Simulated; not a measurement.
Values are calculated unless marked as measured or tabulated.
Neutral nitrogen, 7 electrons, occupied as [He] 2s1 2p3 3d1 (not the ground configuration). Level of theory: Dirac Kohn-Sham, PBE, spin-unpolarised, spherical densities, point nucleus; open shells fill j = l - 1/2 first (a radial shooting solver on a logarithmic mesh with Libxc functionals).

Normalised radial functions P(r) = r R(r) (large component), r in bohr:

```
   r/bohr * 2s1/2, o 3s1/2, + 3d3/2 (the largest magnitude, 0.926, reaches the edge; | marks zero, & curves that meet)
 0.008208                             +o*
  0.01069                             +o*
  0.01403                             +o *
  0.01827                             +o  *
  0.02398                             +o   *
  0.03122                             + o   *
  0.04098                             + o     *
  0.05336                             +  o     *
  0.07004                             +  o      *
   0.0912                             +  o        *
   0.1197                             +  o        *
   0.1559                             +  o       *
   0.2046                             + o      *
   0.2664                             +o  *
   0.3497                          * o+
   0.4554                  *       o  +
   0.5977          *             o    +
   0.7783    *                  o     +
    1.022  *                    o     |+
     1.33     *                    o  |+
    1.746            *                | &
    2.274                   *         | +     o
    2.984                         *   |  +        o
    3.886                            *|    +        o
      5.1                             *      +     o
    6.641                             *        &
    8.717                             *    o    +
    11.35                             * o      +
     14.9                             &     +
     19.4                             &  +
    25.47                             &+
    33.16                             &
```

2s1/2: eigenvalue -29.409 eV, 1 radial node at r = 0.318 bohr, <r> = 1.25 bohr, 90 % of the charge inside 1.97 bohr. 3s1/2 (empty): eigenvalue -3.351 eV, 2 radial nodes at r = 0.311, 1.58 bohr, <r> = 4.89 bohr, 90 % of the charge inside 7.54 bohr. 3d3/2: eigenvalue -0.712 eV, 0 radial nodes, <r> = 10.0 bohr, 90 % of the charge inside 15.0 bohr.

The calculation behind this took 0.08 s on one thread of Arm Neoverse V2. The host was shared with other jobs.
